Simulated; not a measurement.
Reactions of CH6AlGaOSe (`[CH3][Al]([OH])[Se][GaH2]`).

Calculated with an electronic-structure code (gas phase, PBE0-D4/def2-TZVP geometries, no zero-point term in ΔE). CCSD(T)/CBS is the MP2 limit (def2-TZVPP, def2-QZVPP) plus CCSD(T) − MP2 in def2-TZVPP, frozen cores. This one scheme is used for every species. Functionals use def2-TZVPP. For Ga, Se outer-core shells are correlated without core-valence functions, which leaves a few kJ/mol of doubt a bond. Scalar relativity is left out up to krypton. One conformer a species, not always the lowest. Close contacts that the SMILES don't draw, and that count in the energies: Ga···O 2.10 Å in `[CH3][Al]([OH])[Se][GaH2]`.

| reaction | PBE0-D4 (kJ/mol) | LDA (SPW92) (kJ/mol) |
| --- | --- | --- |
| `[CH3][Al]([OH])[Se][GaH2]` + H–F → `[F][GaH2]` + `[CH3][Al]([OH])[SeH]` | 61 | 66 |
| `[CH3][Al]([OH])[Se][GaH2]` + H₂O → `[OH][GaH2]` + `[CH3][Al]([OH])[SeH]` | 91 | 91 |
| `[CH3][Al]([OH])[Se][GaH2]` + ethanol → `CC[O][GaH2]` + `[CH3][Al]([OH])[SeH]` | 98 | 95 |
| `[CH3][Al]([OH])[Se][GaH2]` + NH₃ → `[CH3][Al]([NH2])[OH]` + `[GaH2][SeH]` | 76 | 75 |
| `[CH3][Al]([OH])[Se][GaH2]` + `BO` → `B[O][GaH2]` + `[CH3][Al]([OH])[SeH]` | 100 | 104 |
| `[CH3][Al]([OH])[Se][GaH2]` + HCl → `[Cl][GaH2]` + `[CH3][Al]([OH])[SeH]` | 25 | 36 |

**Question.** Give the CCSD(T)/CBS values in the same order. (Estimate.)

**Answer.** The program gave: 61, 88, 91, 72, 95, 26 kJ/mol.

Largest T1 diagnostic: 0.016, for `B[O][GaH2]`.

Wall times of runs on species here (2 to 11 atoms): PBE0-D4/def2-TZVPP single point (15 runs), 0.15 to 7 s each on 2 to 4 threads, plus one NVIDIA H100 GPU for one of the runs; PBE0-D4/def2-TZVP vibrational analysis (15 runs), 0.8 s to 3.2 min each on 2 to 4 threads, plus one NVIDIA H100 GPU for one of the runs. They ran on various AMD EPYC and Arm Neoverse processors (where recorded). Some hosts and some GPUs were shared with other jobs. The program was a development build.
